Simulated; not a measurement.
`C[CH2][In]([F])[F]` + CH₃NH₂ → `C[NH][In]([F])[F]` + `CC` at 500 K and 1 bar (ligand exchange at the In–C bond).

Computed with an electronic-structure code on PBE0-D4/def2-TZVP structures; ΔE is electronic, products minus reactants. CBS: MP2 limit from def2 TZ/QZ plus the TZ coupled-cluster correction, frozen cores. This one scheme is used for every species. Elements past krypton have def2 core potentials. For In outer-core shells are correlated without core-valence functions, which leaves a few kJ/mol of doubt a bond. One conformer a species, not always the lowest.

| species | CCSD(T)/CBS energy (Eh) | H − E (kJ/mol) | S (J/(mol·K)) |
| --- | --- | --- | --- |
| `C[CH2][In]([F])[F]` | -468.57870 | 226.8 | 448.3 |
| CH₃NH₂ | -95.75281 | 191.8 | 270.3 |
| `C[NH][In]([F])[F]` | -484.61621 | 196.4 | 435.3 |
| `CC` | -79.71954 | 220.5 | 259.9 |

H − E and S are ideal-gas, rigid-rotor, harmonic terms from PBE0-D4/def2-TZVP, for one conformer and one mirror image of each species. 1 Eh = 2625.50 kJ/mol, R = 8.31446 J/(mol·K).

Question: By hand: ΔE, ΔH, ΔS and ΔG.

Answer: ΔE = (-484.61621) + (-79.71954) − (-468.57870) − (-95.75281) = -0.00424 Eh = -11.1 kJ/mol. Δ(H − E) = 196.4 + 220.5 − 226.8 − 191.8 = -1.7, so ΔH = -12.8 kJ/mol. ΔS = 435.3 + 259.9 − 448.3 − 270.3 = -23.4 J/(mol·K). ΔG = -12.8 − 500 × (-23.4)/1000 = -1.1 kJ/mol.

Question: By hand: the equilibrium constant, and the temperature at which ΔG would vanish if ΔH and ΔS stayed fixed.

Answer: log₁₀ K = −ΔG/(RT ln 10) = 0.1. ΔG = 0 at ΔH/ΔS = 547 K.

TΔS isn't small against ΔH here. The sign of ΔG lies within the doubt. A doubt of 5 kJ/mol in ΔE shifts log₁₀ K by 0.5 here. Other conformers and mirror images would add mixing entropy, several J/(mol·K) or more a flexible species. Modes under 60 cm⁻¹, often nearly free rotors, make the harmonic entropy too high. These are equilibria of isolated gas molecules and say nothing of rates. Largest T1 diagnostic: 0.016 (customary marks: 0.02 for closed shells, 0.045 for open ones).

Wall times of runs on species here (7 to 10 atoms): PBE0-D4/def2-TZVP relaxation (4 runs), 2.7 to 65 s each; PBE0-D4/def2-TZVP vibrational analysis (4 runs), 20 s to 2.6 min each. They ran on 2 to 4 threads of Arm Neoverse V1 or Arm Neoverse V2 (where recorded). Some hosts were shared, and the program was a development build.
